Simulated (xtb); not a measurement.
xtb input (GFN1-xTB):

```bash
xtb mol.xyz --gfn 1 --opt tight --chrg 1 --uhf 0
```
mol.xyz:
```
3

Lu     0.26366456    -0.02251821     0.32566565
Cl     0.92777668     0.36249982    -1.85516708
Cl    -2.02896396    -0.26845318     0.49503405
```

Output:

```
           -------------------------------------------------
          |                Calculation Setup                |
           -------------------------------------------------

           -------------------------------------------------
          |                 G F N 1 - x T B                 |
           -------------------------------------------------

        Reference                      10.1021/acs.jctc.7b00118
      * Hamiltonian:
        H0-scaling (s, p, d)           1.850000    2.250000    2.000000
        zeta-weighting                 0.000000
      * Dispersion:
        s8                             2.400000
        a1                             0.630000
        a2                             5.000000
        s9                             0.000000
      * Repulsion:
        kExp                           1.500000
        rExp                           1.000000
      * Coulomb:
        alpha                          2.000000
        third order                    atomic
        anisotropic                    false
      * Halogen bond correction:
        rad-scale                      1.300000
        damping                        0.440000

          ...................................................
          :                      SETUP                      :
          :.................................................:
          :  # basis functions                  30          :
          :  # atomic orbitals                  27          :
          :  # shells                            9          :
          :  # electrons                        16          :
          :  # halogen bonds                     0          :
          :  max. iterations                   250          :
          :  Hamiltonian                  GFN1-xTB          :
          :  restarted?                      false          :
          :  GBSA solvation                  false          :
          :  PC potential                    false          :
          :  electronic temp.          300.0000000     K    :
          :  accuracy                    1.0000000          :
          :  -> integral cutoff          0.2500000E+02      :
          :  -> integral neglect         0.1000000E-07      :
          :  -> SCF convergence          0.1000000E-05 Eh   :
          :  -> wf. convergence          0.2000000E-04 e    :
          :  Broyden damping             0.4000000          :
          :  net charge                          1          :
          :  unpaired electrons                  0          :
          ...................................................

 iter      E             dE          RMSdq      gap      omega  full diag
   1     -8.6237184 -0.862372E+01  0.933E+00    0.63       0.0  T
   2     -8.8067719 -0.183054E+00  0.832E+00    6.76       1.0  T
   3     -8.9862814 -0.179509E+00  0.500E+00    4.46       1.0  T
   4     -8.9744913  0.117901E-01  0.348E+00    1.60       1.0  T
   5     -9.0031212 -0.286299E-01  0.260E+00    4.12       1.0  T
   6     -9.0414591 -0.383379E-01  0.438E-01    2.99       1.0  T
   7     -9.0414264  0.327713E-04  0.404E-01    2.99       1.0  T
[...]
 classical contributions        ...        0 min,  0.000 sec (  0.214%)
 integral evaluation            ...        0 min,  0.002 sec ( 35.112%)
 iterations                     ...        0 min,  0.001 sec ( 15.792%)
 molecular gradient             ...        0 min,  0.002 sec ( 43.159%)
 printout                       ...        0 min,  0.000 sec (  2.442%)

         :::::::::::::::::::::::::::::::::::::::::::::::::::::
         ::                     SUMMARY                     ::
         :::::::::::::::::::::::::::::::::::::::::::::::::::::
         :: total energy              -9.029418613577 Eh    ::
         :: gradient norm              0.000020585814 Eh/a0 ::
         :: HOMO-LUMO gap              2.678930337943 eV    ::
         ::.................................................::
         :: SCC energy                -9.042884779407 Eh    ::
         :: -> electrostatic           0.208145140192 Eh    ::
         :: repulsion energy           0.014305093561 Eh    ::
         :: dispersion energy         -0.000838927731 Eh    ::
         :: halogen bond corr.         0.000000000000 Eh    ::
         :: add. restraining           0.000000000000 Eh    ::
         :: total charge               1.000000000000 e     ::
         :::::::::::::::::::::::::::::::::::::::::::::::::::::

           -------------------------------------------------
          |                Property Printout                |
           -------------------------------------------------

    * Orbital Energies and Occupations

         #    Occupation            Energy/Eh            Energy/eV
      -------------------------------------------------------------
         1        2.0000           -1.1467778             -31.2054
         2        2.0000           -1.1301610             -30.7532
         3        2.0000           -0.7286302             -19.8270
         4        2.0000           -0.6724157             -18.2974
         5        2.0000           -0.6700461             -18.2329
         6        2.0000           -0.6556166             -17.8402
         7        2.0000           -0.6494454             -17.6723
         8        2.0000           -0.6494388             -17.6721 (HOMO)
         9                         -0.5509900             -14.9932 (LUMO)
        10                         -0.5424893             -14.7619
        11                         -0.5424814             -14.7617
        12                         -0.5411171             -14.7245
        13                         -0.5394686             -14.6797
        14                         -0.4070192             -11.0756
        15                         -0.3591134              -9.7720
        16                         -0.2678330              -7.2881
        17                         -0.2421220              -6.5885
        18                         -0.2421216              -6.5885
        19                         -0.2420579              -6.5867
       ...                                ...                  ...
        27                          0.2113187               5.7503
      -------------------------------------------------------------
                  HL-Gap            0.0984489 Eh            2.6789 eV
             Fermi-level           -0.6002144 Eh          -16.3327 eV

  Mulliken/CM5 charges         n(s)   n(p)   n(d)
     1Lu    1.25585  1.49833   0.827  0.888  0.029
     2Cl   -0.12793 -0.24916   1.795  5.334 -0.001
     3Cl   -0.12792 -0.24917   1.795  5.334 -0.001

Wiberg/Mayer (AO) data.
largest (>0.10) Wiberg bond orders for each atom

 ---------------------------------------------------------------------------
     #   Z sym  total        # sym  WBO       # sym  WBO       # sym  WBO
 ---------------------------------------------------------------------------
     1  71 Lu   2.558 --     3 Cl   1.279     2 Cl   1.279
     2  17 Cl   1.434 --     1 Lu   1.279     3 Cl   0.155
     3  17 Cl   1.434 --     1 Lu   1.279     2 Cl   0.155
 ---------------------------------------------------------------------------

Topologies differ in total number of bonds
Writing topology from bond orders to xtbtopo.mol

 dipole moment from electron density (au)
     X       Y       Z
   0.3911  -0.0334   0.4831  total (Debye):    1.582

           -------------------------------------------------
Note: The following floating-point exceptions are signalling: IEEE_DENORMAL
normal termination of xtb
          |                Geometry Summary                 |
           -------------------------------------------------

      molecular mass/u    :      245.8726901
   center of mass at/Å    :       -0.1411199       0.0120507      -0.1742931
  moments of inertia/u·Å² :        0.1702347E+02   0.3623263E+03   0.3793497E+03
rotational constants/cm⁻¹ :        0.9902581E+00   0.4652611E-01   0.4443823E-01

 * 2 selected distances

     #   Z          #   Z                                           value/Å
     1  71 Lu       2  17 Cl                                      2.3339736 (max)
     1  71 Lu       3  17 Cl                                      2.3339347 (min)

 * 1 distinct bonds (by element types)

   Z      Z             #   av. dist./Å        max./Å        min./Å
  17 Cl  71 Lu          2     2.3339542     2.3339736     2.3339347

optimized geometry written to: xtbopt.xyz

           -------------------------------------------------
          | TOTAL ENERGY               -9.029418613577 Eh   |
          | GRADIENT NORM               0.000020585814 Eh/α |
          | HOMO-LUMO GAP               2.678930337943 eV   |
           -------------------------------------------------

------------------------------------------------------------------------
------------------------------------------------------------------------
 total:
 SCF:
 ANC optimizer:
```
